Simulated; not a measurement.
Basis-set extrapolation for C2H4BFO2 (`OC1(O)CB1F`) (PBE0-D4/def2-TZVP geometry, frozen core, the Gaussian-basis code of the program). Multiplicity 1, RHF reference.

|  | def2-TZVPP | def2-QZVPP |
| --- | --- | --- |
| HF | -352.046036 | -352.061916 |
| MP2 correlation | -1.141496 | -1.232228 |
| CCSD(T) correlation | -1.206484 | not run |

Energies in hartree. Use E(X) = E(∞) + A·exp(−7.88·√X) for Hartree–Fock and E(X) = E(∞) + B·X^(−2.97) for correlation, with X = 3 and 4, and add CCSD(T) minus MP2 of the smaller set to the MP2 limit.

**Question.** What is the CCSD(T) energy at the basis-set limit?

**Answer.** HF limit: -352.061916 + (-0.015880) × 0.13774 = -352.06410. MP2 limit: -1.232228 + (-0.090732) × 0.74074 = -1.29944. Higher-order term: -1.206484 − (-1.141496) = -0.06499. Total: -353.42853 hartree, 462.1 kJ/mol below CCSD(T)/def2-TZVPP.

Wall times of runs on this molecule (10 atoms): PBE0-D4/def2-TZVPP single point, 2.5 s; CCSD(T)/def2-TZVPP single point, 3.1 min. They ran on 4 threads of Arm Neoverse V1. The hosts were shared with other jobs. The program was a development build.
